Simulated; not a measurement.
The nuclear charge of neutral bismuth is varied continuously with 83 electrons held in [Hg] 6p3. All-electron calculation, scalar-relativistic Kohn-Sham, PBE, spin-polarised, spherical densities, finite nucleus; open shells are filled with parallel spins first (spin-orbit coupling, left out, can overturn this in heavy ions); Fermi nuclear charge, rms radius 5.5211 fm. Program: a radial shooting solver on a logarithmic mesh with Libxc functionals. By the Hellmann-Feynman theorem dE/dZ = E(electron-nucleus)/Z, the electronic potential at the nucleus (averaged over a nucleus of fixed radius). The scalar-relativistic energy here is not variational (the density holds large components alone), so the two differ by a part that grows with Z.

Z      E (hartree)  E(electron-nucleus)/Z (hartree)  HOMO  e(HOMO) (eV)  <r> HOMO (bohr)
82.75  -21361.0748                         -644.951    6p        -3.354            3.169
83     -21524.3191                         -648.046    6p        -5.181            3.016
83.25  -21688.3571                         -651.146    6p        -7.149            2.889
83.5   -21853.1901                         -654.250    6p        -9.244            2.781
83.75  -22018.8195                         -657.359    6p       -11.456            2.687
84     -22185.2469                         -660.473    6p       -13.774            2.604

The central difference of E at Z = 83 is -654.565 hartree, to compare with the third column; the second derivative is -12.7 hartree.

Cost: 6 timed runs behind this took 0.28 s of wall time each, on one thread (processor not recorded).
